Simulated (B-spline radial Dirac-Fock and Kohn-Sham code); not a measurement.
The La-like isoelectronic sequence (57 electrons), Z = 86 to 103

Calculated with a radial B-spline solver, using Dirac-Fock ΔSCF + Breit + QED. Binding energies in eV, tabulated ground configurations ([Kr] 4d10 4f11 throughout). The model has no electron correlation.

```
  ion       2s   3d3/2   4d3/2  outermost level  NIST ionisation energy
Rn²⁹⁺  18974.1  3916.6  1403.9      1070.2 (4f)               1050 ± 50
Fr³⁰⁺  19601.4  4074.3  1478.7      1135.8 (4f)               1110 ± 50
Ra³¹⁺  20243.8  4235.2  1555.4      1203.1 (4f)               1180 ± 60
Ac³²⁺  20902.3  4399.6  1633.8      1272.1 (4f)               1240 ± 60
Th³³⁺  21575.7  4567.3  1714.2      1342.9 (4f)               1310 ± 60
Pa³⁴⁺  22267.0  4738.3  1796.4      1415.4 (4f)               1370 ± 70
 U³⁵⁺  22973.3  4912.7  1880.5      1489.6 (4f)               1440 ± 70
Np³⁶⁺  23699.0  5090.5  1966.5      1565.6 (4f)               1510 ± 70
Pu³⁷⁺  24440.1  5271.7  2054.4      1643.2 (4f)               1580 ± 70
Am³⁸⁺  25200.8  5456.2  2144.1      1722.7 (4f)               1650 ± 90
Cm³⁹⁺  25981.5  5644.2  2235.7      1803.8 (4f)               1730 ± 90
Bk⁴⁰⁺  26780.6  5835.5  2329.2      1886.6 (4f)               1800 ± 90
Cf⁴¹⁺  27599.2  6030.3  2424.6      1971.2 (4f)              1880 ± 100
Es⁴²⁺  28438.7  6228.5  2521.9      2057.5 (4f)              1950 ± 100
Fm⁴³⁺  29298.9  6430.1  2621.1      2145.5 (4f)              2030 ± 100
Md⁴⁴⁺        ?       ?       ?                ?                       ?
No⁴⁵⁺  31086.6  6843.6  2825.2      2326.6 (4f)              2200 ± 110
Lr⁴⁶⁺  32014.0  7055.5  2930.1      2419.8 (4f)              2290 ± 110
```

Question: Fill in the row of Md⁴⁴⁺.

Answer: 2s 30181.4, 3d3/2 6635.1, 4d3/2 2722.2, outermost 2235.2 (4f), NIST 2110 ± 110 eV.

NIST's values are for the lowest levels; a dash marks a value that is missing or belongs to another shell. Their kind here: theoretical. Where a p, d or f shell is open in either ion the computed value averages over both j values and all terms, while the table refers to the lowest levels; that difference holds spin-orbit splitting (largest in heavy or highly charged ions), term energies where several electrons share open shells, and correlation, and it can reach 10 % or more.
